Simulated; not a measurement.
Start from `CC(C)(C)[NH][Sn]([CH3])([CH3])[Cl]` and change one atom or group to get `CC(C)NC(C)(C)C`.

PBE0-D4/def2-TZVP geometries, multiplicity 1. Each molecule was computed in one conformer, which needn't be the lowest.

Elements past krypton have def2 core potentials.

| property | `CC(C)(C)[NH][Sn]([CH3])([CH3])[Cl]` |
| --- | --- |
| size of the dipole moment (B3LYP/def2-TZVPP) / D | 2.63 |
| HOMO energy (B3LYP/def2-TZVPP) / eV | -6.43 |
| HOMO–LUMO gap (ωB97M-V/def2-TZVPP) / eV | 10.50 |
| size of the dipole moment (ωB97M-V/def2-TZVPP) / D | 2.59 |
| HOMO energy (PBE0/def2-TZVPP) / eV | -6.65 |
| size of the dipole moment (PBE/def2-TZVPP) / D | 2.61 |

Give the same properties after the change, and the shifts. (Estimate.)

The calculation gave: 
```json
{"property": "size of the dipole moment (B3LYP/def2-TZVPP) / D", "`CC(C)NC(C)(C)C`": "0.63", "shift": "-2.00"}
{"property": "HOMO energy (B3LYP/def2-TZVPP) / eV", "`CC(C)NC(C)(C)C`": "-5.87", "shift": "0.56"}
{"property": "HOMO–LUMO gap (ωB97M-V/def2-TZVPP) / eV", "`CC(C)NC(C)(C)C`": "10.83", "shift": "0.33"}
{"property": "size of the dipole moment (ωB97M-V/def2-TZVPP) / D", "`CC(C)NC(C)(C)C`": "0.66", "shift": "-1.93"}
{"property": "HOMO energy (PBE0/def2-TZVPP) / eV", "`CC(C)NC(C)(C)C`": "-6.09", "shift": "0.56"}
{"property": "size of the dipole moment (PBE/def2-TZVPP) / D", "`CC(C)NC(C)(C)C`": "0.58", "shift": "-2.03"}
```

With PBE0 the HOMO rises by 0.56 eV and the LUMO rises by 1.04 eV, so the gap widens by about 0.48 eV. PBE moves the HOMO by 0.62 eV and ωB97M-V by 0.51 eV. Dipoles are sizes alone; their direction can turn.

B3LYP here is the variant with VWN-RPA as its local correlation; programs differ in this.

Positive LUMOs are unbound, so they and the gaps depend on the basis.

Wall times of runs on species here (25 atoms): PBE0-D4/def2-TZVPP single point (2 runs), 4 to 6.5 s each; B97M-V/def2-TZVPP single point (2 runs), 4.9 to 7.5 s each; wB97M-V/def2-TZVPP single point (2 runs), 6 to 17 s each; PBE0-D4/def2-TZVP relaxation (2 runs), 13 to 45 s each. They ran on one NVIDIA H100 GPU, with 6 threads (processor not recorded). Some GPUs were shared with other jobs. The program was a development build.
